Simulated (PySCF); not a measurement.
Conformers of CH4F2OSi (SMILES O[SiH2]C(F)F), B3LYP-D3(BJ)/def2-TZVP minima.

A (charge 0, multiplicity 1):
```
atom    x (Å)    y (Å)    z (Å)
----  -------  -------  -------
O     -1.3497   0.9681  -0.6013
Si    -0.6435  -0.3748   0.0225
C      1.2188   0.0313   0.2062
F      1.4057   1.1116   1.0389
F      1.7739   0.3513  -1.0123
H     -2.2941   0.9853  -0.7695
H     -1.1603  -0.7246   1.3664
H     -0.7587  -1.5524  -0.8695
H      1.8080  -0.7959   0.6186
```

B (charge 0, multiplicity 1):
```json
[
 {"atom": "O", "x (Å)": "1.5792", "y (Å)": "0.9878", "z (Å)": "-0.3397"},
 {"atom": "Si", "x (Å)": "0.7494", "y (Å)": "-0.4020", "z (Å)": "-0.0452"},
 {"atom": "C", "x (Å)": "-1.1351", "y (Å)": "-0.0451", "z (Å)": "-0.0984"},
 {"atom": "F", "x (Å)": "-1.8401", "y (Å)": "-1.1768", "z (Å)": "0.2486"},
 {"atom": "F", "x (Å)": "-1.4324", "y (Å)": "0.9284", "z (Å)": "0.8409"},
 {"atom": "H", "x (Å)": "1.4964", "y (Å)": "1.7129", "z (Å)": "0.2855"},
 {"atom": "H", "x (Å)": "1.0258", "y (Å)": "-0.9718", "z (Å)": "1.2914"},
 {"atom": "H", "x (Å)": "1.0925", "y (Å)": "-1.3398", "z (Å)": "-1.1293"},
 {"atom": "H", "x (Å)": "-1.5356", "y (Å)": "0.3065", "z (Å)": "-1.0536"}
]
```

C (charge 0, multiplicity 1):
```csv
atom,x (Å),y (Å),z (Å)
O,-1.8032,0.5952,-0.1271
Si,-0.6124,-0.5079,0.1421
C,1.1239,0.3046,0.0291
F,2.0774,-0.6675,0.2662
F,1.2752,1.2705,0.9979
H,-2.0303,0.8426,-1.0261
H,-0.7789,-1.0163,1.5134
H,-0.6285,-1.5927,-0.8670
H,1.3768,0.7715,-0.9286
```

Codes used: PySCF for STO-3G rows. Values without a source in brackets are computed.

Question: Put the candidates in order of electronic energy, lowest first, for HF/STO-3G.

Answer: B (0.00 kcal/mol), C (1.15 kcal/mol), A (2.04 kcal/mol)
